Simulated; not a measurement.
A nudged elastic band was laid between two geometries of Cl$_{4}$FHHf (7 atoms, charge 0, multiplicity 1).

Level of theory: RKS B3LYP-D4/def2-SVP.

```yaml
movable_images: 7
climbing_image: yes
spring: 5.0 eV/Å²
optimiser: quadratic models (default)
start_path: through a guess of the saddle point
force_threshold: 0.05 eV/Å
iteration_limit: 60
end_points: relaxed
```

Initial state:

```xyz
7
Properties=species:S:1:pos:R:3
Hf 0.033 0.000 -0.061
F 0.216 0.000 1.849
Cl 2.271 0.000 -0.749
Cl -0.824 1.980 -1.003
Cl -0.824 -1.980 -1.003
Cl -2.751 0.000 1.340
H -2.104 0.000 2.463
```

Final state:

```xyz
7
Properties=species:S:1:pos:R:3
Hf -0.482 0.000 -0.113
F -0.058 0.000 2.171
Cl 1.880 0.000 -0.004
Cl -0.877 1.886 -1.426
Cl -0.877 -1.886 -1.426
Cl -2.580 0.000 1.201
H -0.990 0.000 2.435
```

(1) What changes between the two ends?

(2) Give the energies along the band, and the barrier.

(3) What is the geometry of the highest image?

(4) What are the harmonic wavenumbers there?

The band took 10 iterations and roughly 7 core-minutes.

Answers

(1) Bonds broken: Cl6–H7. Bonds formed: F2–H7.

(2) It converged. The highest image is number 5 of 0 to 8, 9.6 kcal/mol above the first end and 2.9 kcal/mol above the last; the last end lies 6.7 kcal/mol above the first. A vibrational analysis at the climbing image gives one clearly imaginary mode, 448i cm⁻¹: a first-order saddle point. The orbitals stay closed-shell, which can raise the energy where a bond breaks towards radicals; this wasn't checked here.

| image | path coordinate (Å) | energy (kcal/mol) | Cl6–H7 (Å) | F2–H7 (Å) |
| --- | --- | --- | --- | --- |
| 0 | 0.00 | 0.0 | 1.30 | 2.40 |
| 1 | 0.26 | 0.3 | 1.30 | 2.13 |
| 2 | 0.53 | 1.4 | 1.30 | 1.89 |
| 3 | 0.79 | 3.5 | 1.32 | 1.67 |
| 4 | 1.05 | 7.0 | 1.38 | 1.44 |
| 5 | 1.32 | 9.6 | 1.55 | 1.18 |
| 6 | 1.52 | 8.4 | 1.72 | 1.04 |
| 7 | 1.71 | 7.1 | 1.88 | 0.99 |
| 8 | 1.91 | 6.7 | 2.01 | 0.97 |

(3) 
```xyz
7
Properties=species:S:1:pos:R:3:forces:R:3
Hf -0.333 0.000 -0.047 0.00 0.00 0.03
F -0.060 0.000 2.058 -0.03 0.00 -0.03
Cl 2.005 0.000 -0.232 0.00 0.00 0.00
Cl -0.898 1.919 -1.252 0.00 0.00 0.00
Cl -0.898 -1.919 -1.252 0.00 0.00 0.00
Cl -2.567 0.000 1.391 0.00 0.00 -0.01
H -1.232 0.000 2.169 0.03 0.00 0.01
```

(4) 448i, 19, 95, 103, 117, 117, 126, 280, 377, 383, 393, 479, 778, 880, 1441 cm⁻¹.

The run took 2 min on 4 threads of Intel(R) Xeon(R) Platinum 8488C (Sapphire Rapids), on a shared host, peak memory 0.36 GiB.
